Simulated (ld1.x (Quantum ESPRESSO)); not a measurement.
# How hard is this uranium (U) TM potential?

uranium, norm-conserving Troullier–Martins (Kleinman–Bylander form), made with ld1.x (Quantum ESPRESSO) 7.5 (PBE, non-relativistic). Core [Xe] 4f14 5d10 6s2, reference 5f2 6p6 6d2 7s2 7p0. Waves: 7s (bound): rc 4.02 bohr; 6p (bound): rc 3.00 bohr; 5f (bound): rc 1.10 bohr; 6d (bound): rc 2.25 bohr. Local part: the d channel. Core correction: Bessel-smoothed model core inside 0.80 bohr.

The pseudo-atom Hamiltonian at the reference potential is diagonalised in spherical Bessel functions j_l(qr) that vanish at 20 bohr, with q² up to the cutoff. All-electron valence levels (Ry): 7s -0.2663, 6p -1.7882, 7p -0.1075, 5f -1.0035, 6d -0.3446.

**Question.** How do the lowest levels (Ry) of each channel move with the cutoff, and are there ghosts?

**Answer.**

| cutoff (Ry) | s #1 | s #2 | s #3 | p #1 | p #2 | f #1 | d #1 | d #2 | Σ f·Δε (mRy) |
| --- | --- | --- | --- | --- | --- | --- | --- | --- | --- |
| 8 | -0.8750 | -0.2662 | 0.0023 | -1.7841 | -0.1110 | 0.0874 | -0.3360 | 0.0342 | 2223.5 |
| 12 | -0.8820 | -0.2663 | 0.0023 | -1.7870 | -0.1125 | 0.0873 | -0.3426 | 0.0338 | 2192.9 |
| 21 | -0.8898 | -0.2663 | 0.0023 | -1.7882 | -0.1127 | 0.0872 | -0.3442 | 0.0338 | 2182.1 |
| 30 | -0.8899 | -0.2663 | 0.0023 | -1.7882 | -0.1127 | 0.0870 | -0.3445 | 0.0338 | 2181.0 |
| 40 | -0.8901 | -0.2663 | 0.0023 | -1.7882 | -0.1127 | 0.0856 | -0.3446 | 0.0338 | 2178.1 |
| 50 | -0.8901 | -0.2663 | 0.0023 | -1.7882 | -0.1127 | -0.1399 | -0.3446 | 0.0338 | 1727.1 |
| 70 | -0.8901 | -0.2663 | 0.0023 | -1.7882 | -0.1127 | -0.6815 | -0.3446 | 0.0338 | 643.9 |
| 90 | -0.8901 | -0.2663 | 0.0023 | -1.7882 | -0.1127 | -0.9020 | -0.3446 | 0.0338 | 202.9 |
| 110 | -0.8901 | -0.2663 | 0.0023 | -1.7882 | -0.1127 | -0.9787 | -0.3446 | 0.0338 | 49.5 |
| 160 | -0.8901 | -0.2663 | 0.0023 | -1.7882 | -0.1127 | -1.0031 | -0.3446 | 0.0338 | 0.8 |
| 200 | -0.8901 | -0.2663 | 0.0023 | -1.7882 | -0.1127 | -1.0034 | -0.3446 | 0.0338 | 0.2 |
| 400 | -0.8901 | -0.2663 | 0.0023 | -1.7882 | -0.1127 | -1.0035 | -0.3446 | 0.0338 | 0.0 |

Result: ghost state, extra bound levels that the all-electron valence spectrum of the same l lacks: s at -12.1 eV (a true bound ghost makes a file unfit for plane-wave use); 10 mRy is reached at 140 Ry and 1 mRy at 160 Ry.

2 of 7 tests not solved or not reliable.

Timing: the run behind this needed 2.5 s (wall time) on one thread (processor not recorded).
